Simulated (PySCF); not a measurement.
## Heavy-atom effects in (H2In-mu-NHMe)2

Bonds: In1-N4, In1-N9, N4-C5, N4-In6, In6-N9, N9-C10. In1 carries H2, H3; N4 carries H11; C5 carries H12, H13, H14; In6 carries H7, H8; N9 carries H15; C10 carries H16, H17, H18.

Method: GIAO shieldings at PBE0/pcSseg-1 (x2c-TZVPall-2c with s functions decontracted on In), gas phase, finite nuclei, PBE0-D3(BJ)/def2-SVP geometry; PySCF 2.14 with density-fitted X2C routines.

Equivalent atoms are averaged.

Isotropic shieldings, spin-free X2C:
| atoms | σ (ppm) |
| --- | --- |
| In1/In6 | 2942 |
| N4/N9 | 231.2 |
| C5/C10 | 145.5 |
| H2/H3/H7/H8 | 26.23 |
| H11/H15 | 30.61 |
| H12/H13/H14/H16/H17/H18 | 28.49 |

**Question.** What does spin–orbit coupling add to each value?

**Answer.** 
```csv
atoms,place against the nearest atom past Zn,spin change,"σ, full (ppm)"
In1/In6,itself,+790,3733
N4/N9,bonded,+4.0,235.2
C5/C10,2 bonds away,+0.3,145.8
H2/H3/H7/H8,bonded,-2.32,23.91
H11/H15,2 bonds away,-0.08,30.53
H12/H13/H14/H16/H17/H18,3 bonds away,-0.10,28.38
```

Spin change: spin–orbit X2C less spin-free X2C; at a heavy nucleus it also holds the spin-dependent field terms, which shield all compounds of the element alike (a few ppm at F already). Among H and C the largest spin change is at H2/H3/H7/H8 (bonded): deshielded by 2.32 ppm, so its chemical shift rises against a spin-free estimate.

**Question.** How much does spin–orbit coupling lower the total energy, and what happens to the HOMO–LUMO gap?

**Answer.** With screened-nuclear spin–orbit coupling the energy falls by 39.4 eV, nearly all of it in the cores of the heavy atoms; the gap stays at 6.68 eV.

Cost: of two timed runs behind this (inputs of 18 atoms), the shorter needed 2.3 min of wall time and the longer 6.4 min, on one thread of Intel Xeon 6975P-C. The hosts were shared with other jobs.
